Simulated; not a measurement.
Input (PBE0/STO-3G):

Input:
```yaml
crystal:
  periodic: [false, false, false]
  atoms:
    - {symbol: O, position_ang: [-0.00000000, -0.00000000, -1.03556991]}
    - {symbol: Si, position_ang: [0.00000000, 0.00000000, 0.45356387]}
    - {symbol: H, position_ang: [0.00000000, 0.00000000, 1.93466511]}
basis:
  gaussian:
    orbitals: STO-3G
hamiltonian:
  xc: {name: PBE0}
total_charge: 1
```

End of the output:

```
integrals: 0.00 GiB planned
177 factors; integrals over basis functions are off by at most 3.3e-5 eV
mean field: 0.05 GiB planned
mean field evaluation 1: about -9790.9845 eV, gradient 5.5e1 eV
mean field evaluation 2: about -9624.6642 eV, gradient 1.9e2 eV
mean field evaluation 4: about -9803.8475 eV, gradient 3.6e1 eV
mean field evaluation 8: about -9807.0862 eV, gradient 6.3e-2 eV
mean field evaluation 16: about -9807.0737 eV, gradient 1.4e-5 eV
mean field -9807.07368053 eV, -360.4033102862 hartree, gradient 1.4e-5 eV, S^2 0.000000; 0 other end points of the search recorded, 0 dependent functions left out
reference -9807.07369090 eV, -360.4033106674 hartree; 11, 11 occupied and 4, 4 virtual orbitals, 177 factors
Total energy: -9807.07369090 eV, -360.4033106674 hartree
```
